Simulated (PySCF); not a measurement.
Spectra and structures to be paired. Level of theory: TDDFT wB97X-D/def2-SVPD, vertical, gas phase, core orbitals frozen in the response (PySCF). Geometries: GFN2-xTB; one conformer of each isolated species. Triplets are in the Tamm–Dancoff approximation. Ions are computed without counter-ions or solvent.

A. `N[PH2+]c1ccncc1`
B. `FC(C1=NNCC1)(F)F`
C. `O=C=C(C=O)C[SiH3]`
D. `[C@@H]12C[C@H](CO)C[C@@H]1O2`
E. `CCC1=COCCO1`

Lowest singlet levels (six at most, fewer where fewer were computed) with oscillator strengths:

1. 207 nm (f 0.019); 193 nm (f 0.139); 178 nm (f 0.007); 176 nm (f 0.029); 173 nm (f 0.041); 170 nm (f 0.033); T1 4.37 eV
2. 226 nm (f 0.202); 197 nm (f 0.009); 195 nm (f 0.001); 172 nm (f 0.003); 160 nm (f 0.001); 156 nm (f 0.009); T1 3.46 eV
3. 173 nm (f 0.003); 157 nm (f 0.013); 148 nm (f 0.009); 146 nm (f 0.036); 145 nm (f 0.048); 144 nm (f 0.024); T1 6.93 eV
4. 304 nm (f 0.003); 252 nm (f 0.000); 243 nm (f 0.069); 202 nm (f 0.026); 187 nm (f 0.204); 180 nm (f 0.179); T1 3.47 eV
5. 341 nm (f 0.001); 275 nm (f 0.001); 238 nm (f 0.045); 203 nm (f 0.223); 189 nm (f 0.002); 166 nm (f 0.023); T1 3.35 eV

Question: Match each spectrum to its molecule.

Answer: 1 = E, 2 = B, 3 = D, 4 = A, 5 = C.
- A: S1 at 4.08 eV, HOMO→LUMO (89%); Löwdin shares by element: HOMO nitrogen 60% or more, carbon 26% or more; LUMO carbon 28% or more, phosphorus 19%, nitrogen 14% or more (atoms not listed hold the other 39%); HOMO -13.28 and LUMO -4.45 eV.
- B: S1 at 5.48 eV, HOMO→LUMO (96%); Löwdin shares by element: HOMO nitrogen 53%, carbon 27% or more (atoms not listed hold the other 21%); LUMO nitrogen 48%, carbon 30% or more (atoms not listed hold the other 22%); HOMO -8.52 and LUMO 1.24 eV.
- C: S1 at 3.63 eV, HOMO→LUMO (96%); Löwdin shares by element: HOMO carbon 56% or more, oxygen 16% or more (atoms not listed hold the other 28%); LUMO carbon 56% or more, oxygen 32% or more; HOMO -9.14 and LUMO -0.01 eV.
- D: S1 at 7.17 eV, HOMO-1→LUMO (36%), HOMO→LUMO (33%), HOMO-2→LUMO (9%); Löwdin shares by element: HOMO oxygen 54%, carbon 13% or more (atoms not listed hold the other 33%); LUMO oxygen 30% or more, hydrogen 21% or more, carbon 13% or more (atoms not listed hold the other 36%); HOMO -9.40 and LUMO 2.32 eV.
- E: S1 at 5.98 eV, HOMO→LUMO (77%); Löwdin shares by element: HOMO carbon 49% or more, oxygen 38%; LUMO carbon 36% or more, hydrogen 8% or more (atoms not listed hold the other 57%); HOMO -7.77 and LUMO 2.32 eV.

Time and hardware: 5 timed runs behind this (TDDFT wB97X-D/def2-SVPD; inputs of 13 to 18 atoms) took 42 s to 1.7 min of wall time each (median 50 s), on one thread of Arm Neoverse V1 or Arm Neoverse V2 (where recorded). Some hosts were shared, so the times are rough.
